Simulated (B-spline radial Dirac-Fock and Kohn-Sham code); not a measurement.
## Bk³⁺: non-radiative channels of the 4f5/2 vacancy

System: berkelium as Bk³⁺ in the configuration [Rn] 5f8.

Input file task.json (cfg lists n, l and occupation; rrms is the nuclear radius in fm):

```json
{"items": [{
  "Z": 97,
  "q": 3,
  "cfg": [[1, 0, 2], [2, 0, 2], [2, 1, 6], [3, 0, 2], [3, 1, 6], [3, 2, 10], [4, 0, 2], [4, 1, 6], [4, 2, 10], [4, 3, 14], [5, 0, 2], [5, 1, 6], [5, 2, 10], [5, 3, 8], [6, 0, 2], [6, 1, 6]],
  "A": 247,
  "rrms": 5.8153,
  "do": ["binding", "quiet", "decay"],
  "holes": ["K", "L1", "L2", "L3", "M1", "M2", "M3", "M4", "M5", "N1", "N2", "N3", "N4", "N5", "N6", "N7"]
}]}
```

Launch: `python xray_run.py task.json out`

Level of theory: one-electron (LDA, Dirac) transition rates at Dirac-Fock energies; a radial finite-basis atomic code. Kinetic energies are configuration averages from the vacuum level; the two-hole energies are estimated from single-hole states.

```tsv
transition	kinetic energy (eV)	width (meV)	share (%)
N6-O2O5	5.49	14.2	2.6
N6-O1O6	52.47	42.1	7.7
N6-O1O7	54.14	7.54	1.4
N6-O3O4	72.02	38.8	7.1
N6-O3O5	85.32	30.4	5.6
N6-O2O6	130.0	40.7	7.5
N6-O2O7	131.4	8.55	1.6
N6-O4O5	199.7	10.6	1.9
N6-O3O6	207.6	63.2	11.6
N6-O4O6	324.4	57.2	10.5
N6-O4O7	325.3	7.49	1.4
N6-O5O6	335.4	84.4	15.5
N6-O6P1	404.7	7.48	1.4
N6-O6P3	445.4	9.82	1.8
N6-O6O6	458.0	24.8	4.5
N6-O6O7	459.6	40.7	7.5
```

The listed channels hold 90 % of the non-radiative rate. Summed by principal shells, of 0.545 eV in all: NOO 88.9 %, NOP 11.0 %.

Values without a named source are computed, but for edge energies of neutral atoms, which are taken from tables.
